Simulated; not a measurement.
`C[SiH2][SiH]([AlH2])Cl` + `CBC` → `CBC[SiH2]C` + `[AlH2][SiH2]Cl`  (formal exchange of groups at the Si–Si bond)

Program: an electronic-structure code. Geometries: PBE0-D4/def2-TZVP. ΔE: electronic, gas phase. CCSD(T)/CBS adds triple-zeta CCSD(T) − MP2 to the extrapolated MP2 energy (def2 sets, frozen cores). Functionals use def2-TZVPP. Each species was taken in one conformer, which may not be the lowest.

Task: Is it downhill or uphill in electronic energy at CCSD(T)/CBS, and by how much? (Best estimate.)

Result: the program gave: Downhill: ΔE = -8.4 kJ/mol.

Task: What do these levels give: PBE-D4, PBE0-D4, r2SCAN, PBE0, CCSD/def2-TZVPP, MP2/def2-QZVPP? (Best estimate.)

Result: The calculation gave: PBE-D4 4.8, PBE0-D4 1.6, r2SCAN -3.3, PBE0 0.6, CCSD/def2-TZVPP -10.5, MP2/def2-QZVPP -14.3 kJ/mol.

Largest T1 diagnostic among the species: 0.011.

From PBE to PBE0 (25 % exact exchange), in def2-TZVPP and without D4, ΔE moves by −3.5 kJ/mol.

Wall-clock times of runs on species here: CCSD(T)/def2-TZVPP single point (4 runs), 25 s to 22 min each. They ran on 2 to 4 threads of various AMD EPYC and Arm Neoverse processors (where recorded). Some shared hosts; development build.
